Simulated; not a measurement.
Reactions of BH5OSn, SMILES `[BH2][SnH2][OH]`.

Program: an electronic-structure code. Geometries: PBE0-D4/def2-TZVP. ΔE: electronic, gas phase. CBS: MP2 limit from def2 TZ/QZ plus the TZ coupled-cluster correction, frozen cores. This one scheme is used for every species. Functionals use def2-TZVPP. def2 core potentials past Kr. For Ge, Sn outer-core shells are correlated without core-valence functions, which leaves a few kJ/mol of doubt a bond. Scalar relativity is left out up to krypton. Each species was taken in one conformer, which may not be the lowest.

```tsv
reaction	CCSD/CBS(def2) (kJ/mol)	ωB97M-V (kJ/mol)	r2SCAN-D4 (kJ/mol)	CCSD(T)/CBS(def2) (kJ/mol)
`[BH2][SnH2][OH]` + `N[SiH2][SiH3]` → `BN[SiH2][SiH3]` + `[OH][SnH3]`	-148	-157	-157	-150
`[BH2][SnH2][OH]` + `CC(C)N` → `BNC(C)C` + `[OH][SnH3]`	-162	-174	-174	-165
`[BH2][SnH2][OH]` + `F[SiH2]CS` → `B[SiH2]CS` + `[OH][SnH2][F]`	85	83	76	83
`[BH2][SnH2][OH]` + SiH₄ → `[BH2][SnH2][SiH3]` + H₂O	-18	-15	-18	-19
`[BH2][SnH2][OH]` + `CNC` → `C[N](C)[SnH2][OH]` + BH₃	-8	-5	-2	-11
`[BH2][SnH2][OH]` + `NC=O` → `O=C[NH][SnH2][OH]` + BH₃	-44	-44	-40	-48
`[BH2][SnH2][OH]` + `N=C(N)F` → `BNC(=N)F` + `[OH][SnH3]`	-132	-140	-137	-134
`[BH2][SnH2][OH]` + NH₃ → `[NH2][SnH2][OH]` + BH₃	-5	-5	-1	-5
`[BH2][SnH2][OH]` + `C=C[SiH2]N` → `BN[SiH2]C=C` + `[OH][SnH3]`	-150	-159	-157	-152
`[BH2][SnH2][OH]` + `[CH3][GeH]([NH2])[F]` → `B[NH][GeH]([CH3])[F]` + `[OH][SnH3]`	-147	-157	-155	-149
```

Largest T1 diagnostic: 0.016, for `O=C[NH][SnH2][OH]`.

Wall-clock times of runs on species here (3 to 15 atoms): PBE0-D4/def2-TZVPP single point (25 runs), 0.2 to 7.5 s each on 2 to 4 threads, plus one NVIDIA H100 GPU for one of the runs; PBE0-D4/def2-TZVP vibrational analysis (22 runs), 0.8 s to 5.3 min each on 2 to 4 threads. They ran on various AMD EPYC and Arm Neoverse processors (where recorded). Some hosts and some GPUs were shared with other jobs. The program was a development build.
